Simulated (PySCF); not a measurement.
NMR parameters of In(OMe)3

In(OMe)3, C3H9InO3, point group C1.

Geometry:
```csv
atom,x (Å),y (Å),z (Å)
In1,0.002,-0.042,-0.039
O2,1.710,-0.503,0.871
C3,2.816,0.355,0.886
H4,3.018,0.844,-0.086
H5,3.714,-0.233,1.147
H6,2.720,1.157,1.643
O7,-0.079,1.591,-1.173
C8,-1.244,2.020,-1.817
H9,-0.985,2.862,-2.483
H10,-2.017,2.388,-1.115
H11,-1.717,1.241,-2.446
O12,-1.569,-1.255,0.111
C13,-1.581,-2.367,0.961
H14,-0.727,-3.054,0.806
H15,-2.502,-2.944,0.766
H16,-1.591,-2.092,2.034
```

GIAO calculations in PySCF 2.14 on the PBE0-D3(BJ)/def2-SVP structure: isolated species, scalar relativity only through the core potential, equivalent atoms averaged; basis pcSseg-1 (def2-TZVP on In).

Q: Give the isotropic shieldings (ppm) with B3LYP, PBE0.

A: 
```
                          atoms                       environment  B3LYP   PBE0
                      O2/O7/O12            oxygen bonded to C, In  258.1  276.4
                      C3/C8/C13           carbon bonded to O, 3 H  117.7  124.3
H4/H5/H6/H9/H10/H11/H14/H15/H16  hydrogen on a carbon bonded to O  27.26  27.23
             HOMO–LUMO gap (eV)                                 –   5.08   5.64
```

Q: And the chemical shifts, against references computed in the same way?

A: 
| atoms | nucleus, reference | B3LYP | PBE0 |
| --- | --- | --- | --- |
| O2/O7/O12 | 17O, H2O | 75.9 | 58.2 |
| C3/C8/C13 | 13C, TMS | 61.5 | 60.1 |
| H4/H5/H6/H9/H10/H11/H14/H15/H16 | 1H, TMS | 4.12 | 4.04 |

Q: Which part of the shielding of O2/O7/O12 depends on the functional?

A: Diamagnetic: B3LYP 396, PBE0 395 ppm; paramagnetic: B3LYP -137, PBE0 -118 ppm. The diamagnetic part, set mainly by inner electrons, hardly moves; the paramagnetic part goes with low-lying magnetically allowed excitations and carries the spread.

In is described by an effective core potential, so it has no shielding of its own here; spin–orbit effects on the atoms bonded to it, which can be large, are absent, and the values of these neighbours are rough. Experimental scales use liquid or dissolved standards, which lie at an offset from isolated H2O (liquid H2O: subtract about 36 ppm).

Wall-clock times with 16 atoms in the input: B3LYP/pcSseg-1 In:def2-TZVP NMR shielding, 73 s; PBE0/pcSseg-1 In:def2-TZVP NMR shielding, 1.8 min. They ran on one thread of Intel Xeon at 2.5 GHz. The times give a sense of scale, and aren't a controlled comparison. The hosts were shared, so the times are rough.
